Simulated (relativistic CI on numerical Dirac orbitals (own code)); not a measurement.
**One change at a time: At XLIII**

Base calculation: Dirac-Coulomb-Breit CI, separate exchange-only KLI orbitals for each configuration, model QED (radiative potential, 1s self-energy scaled to tabulated hydrogen-like ionisation energies), unscaled Slater integrals.

CI space (outside the closed core [Ar] 3d10): 4s²4p⁶4d⁷, 4s²4p⁶4d⁶4f, 4s²4p⁵4d⁸, 4s4p⁶4d⁸, 4s²4p⁵4d⁷4f, 4s4p⁶4d⁷4f, 4s²4p⁶4d⁶5s, 4s²4p⁶4d⁵4f5s, 4s²4p⁶4d⁶5p, 4s²4p⁵4d⁷5s, 4s²4p⁶4d⁶5f, 4p⁶4d⁸4f, 4s²4p⁶4d⁵5s5p, 4s²4p⁶4d⁶6s, 4s4p⁶4d⁷5s, 4p⁶4d⁹, 4p⁵4d¹⁰, 4p⁵4d⁹4f, 4s²4p⁶4d⁵5s², 4s²4p⁶4d⁴4f5s², 4s²4p⁵4d⁵4f5s², 4s4p⁶4d⁵4f5s², 4p⁶4d⁸5s, 4p⁵4d⁹5s, 4p⁵4d⁸4f5s, 4p⁶4d⁷5s², 4p⁶4d⁶4f5s², 4p⁵4d⁸5s², 4p⁵4d⁷4f5s². Double excitations out of closed p, d and f shells are left out; levels of such configurations are missing from the list, as are those of other unlisted configurations, and high levels can miss mixing partners.

Variants: (1) P86 correlation estimate; (2) Breit term removed; (3) configuration mixing switched off. Shifts of the energy above 4s²4p⁶4d⁷ ⁴F9/2, in cm⁻¹, for the lowest level and the first level of each name with at least 55 % of one term (blank where a level changes its place among those of its configuration and J or its character, or is not in the variant):

```tsv
Level	Base	Δ(1)	Δ(2)	Δ(3)
4s²4p⁶4d⁷ ⁴F9/2	0	0	0	0
4s²4p⁶4d⁷ ⁴F7/2	281280	-1	+4901	-1464
4s²4p⁶4d⁷ ⁴P5/2	329449	-2	+4448	-2551
4s²4p⁶4d⁷ ²H11/2	342951	0	+6720	+1204
4s²4p⁶4d⁷ ²F5/2	388308	-2	+4532	-1945
4s²4p⁶4d⁷ ²D3/2	466819	-5	+3671	-7362
4s²4p⁶4d⁷ ⁴F5/2	594934	-3	+9814	-3817
4s²4p⁵4d⁸ ⁴G°11/2	1982028	+1613	+11288	-1986
```

At this charge energies of transitions that change n are usually good to better than 1 %, and those within a shell (Δn = 0) to a few per cent.

Ionisation energy from the two ground configurations alone: base 2138.54 eV; P86 correlation estimate 2140.74 eV; Breit term removed 2139.57 eV. The NIST ASD value (theoretical) is 2139 eV.

LS names give the leading component of a level, which can be under half, so a name can repeat, a term be missing and a line seem to break the LS rules.

Run times: 4 timed runs behind this took 11 to 12 s of wall time each, on one thread of Intel Xeon 6975P-C (Granite Rapids). The hosts were shared, so the times are rough.
